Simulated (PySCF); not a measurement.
## A survey of ¹⁹F NMR shifts

Calculated, not measured (PySCF 2.14): shieldings: GIAO PBE0/pcSseg-1, geometry: GFN2-xTB. Rapidly exchanging positions averaged, non-relativistic, gas phase, single conformer.

Shieldings were converted by a linear fit to measured shifts: ¹⁹F (scatter 6.0 ppm rms, 7.0 ppm with the 5 outliers that the fit left out vs CFCl3, solution or neat liquid, with a term for F on sp3 carbon). A few per cent of atoms miss by over 2 rms, more outside the fitted compound classes.

Give the ¹⁹F shifts of `FC(F)(F)CCCN[SiH3]`, `C[C@@H](F)SCCC[SiH3]`, `O=C(O)[C@@H]([SiH3])/C(F)=C\F`, `CCC/C(F)=C(/C)F`.

Results:


| compound | environment | δ (ppm) |
| --- | --- | --- |
| FC(F)(F)CCCN[SiH3] | fluorine of a CF3 group (×3) | -71.1 |
| C[C@@H](F)SCCC[SiH3] | fluorine on an sp3 carbon | -161.6 |
| [O:1]=[C:2]([OH:3])[C@@H:4]([SiH3:5])/[C:6]([F:7])=[CH:8]\[F:9] | F7: vinylic fluorine | -143.6 |
| [O:1]=[C:2]([OH:3])[C@@H:4]([SiH3:5])/[C:6]([F:7])=[CH:8]\[F:9] | F9: vinylic fluorine | -173.7 |
| [CH3:1][CH2:2][CH2:3]/[C:4]([F:5])=[C:6](/[CH3:7])[F:8] | F8: vinylic fluorine | -149.2 |
| [CH3:1][CH2:2][CH2:3]/[C:4]([F:5])=[C:6](/[CH3:7])[F:8] | F5: vinylic fluorine | -159.7 |

Run times: 4 timed runs behind this (PBE0/pcSseg-1 NMR shielding; inputs of 15 to 21 atoms) took 30 s to 1.8 min of wall time each, on one thread of various AMD EPYC and Arm Neoverse processors. The hosts were shared with other jobs, which can slow a run.
